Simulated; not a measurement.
## One step, several reactants

1,1-elimination: in every member these bonds form or tighten: H–O; these break or loosen: H–Si, O–Si. Only the spectator groups change.

Gas-phase electronic energies, without zero-point energy, by CCSD(T) at an estimated basis limit (MP2 extrapolated from triple and quadruple zeta, plus CCSD(T) − MP2 in triple zeta); the program, def2-TZVPP and QZVPP, frozen cores, on PBE0-D4/def2-TZVP structures. Extrapolation: Hartree–Fock as exp(−7.88 √X), correlation as X^−2.97. All energies, in kcal/mol, count from the reactant; the end structure is reached by relaxing down from the saddle. Brackets give SMILES, or, where every atom is bracketed, only which atoms are joined. Steps whose reference was doubtful or whose search ended elsewhere are left out.

| reactants | products | saddle | end structure | saddle by PBE-D4/TZ |
| --- | --- | --- | --- | --- |
| SiH₄O ([OH][SiH3]) | SiH₂ + H₂O, still joined by a dative O–Si bond | 82.87 | 59.67 | 70.72 |
| SiH₂OF₂ ([OH][SiH]([F])[F]) | SiF₂ + H₂O | 84.97 | 53.91 | 71.55 |
| CH₄F₂OSi ([CH3][O][SiH]([F])[F]) | CH₄O ([CH3][OH]) + SiF₂, still joined by a dative O–Si bond | 80.70 | 50.58 | 67.54 |
| CH₆O₃Si ([CH3][O][SiH]([OH])[OH]) | SiH₂O₂ ([OH][Si][OH]) + CH₄O ([CH3][OH]) | ? | 54.25 | 67.67 |
| C₂H₈OSi (CO[SiH2]C) | CH₄Si ([CH3][SiH]) + CH₄O ([CH3][OH]), still joined by a dative O–Si bond | 80.57 | 60.99 | 69.17 |

(1) Fit a straight line of the saddle against the PBE-D4 saddle to the 4 complete rows, and use it to predict the missing value.

(2) With the table complete, does the saddle's height follow the energy of the end structure?

(3) How do the PBE-D4 saddles lie against the coupled-cluster estimate?

Losses and insertions of silylenes and their heavier kin drive the gas-phase chemistry of silicon and germanium vapour deposition.

No T1 diagnostic of these runs exceeds 0.016. The restricted Hartree–Fock reference is unstable towards an unrestricted one at one or more of these structures.

For scale, one of the runs: CCSD(T)/def2-TZVPP, 250 basis functions, launched by `dft run in.yaml --threads 8 --pin off --events-out ev --progress --plain --max-ram 19148MiB`. Time: 21 s of wall clock on 8 CPU threads of an Intel Xeon 6975P-C; the host was shared. Peak host memory: 6.3 GiB.

Results:

(1) Means: x̄ = 69.75, ȳ = 82.28. Σ(x − x̄)(y − ȳ) = 9.898 and Σ(x − x̄)² = 9.401, so the slope is 1.053 (correlation 0.90, a loose relation). For x = 67.67: y = 82.28 + 1.053 × (67.67 − (69.75)) = 80.09 kcal/mol. The calculation gives 80.50 kcal/mol, so the line misses by 0.41 kcal/mol.



(2) Hardly: the correlation over these 5 members is only -0.02.

(3) All lower, by 11.40 to 13.41 kcal/mol.
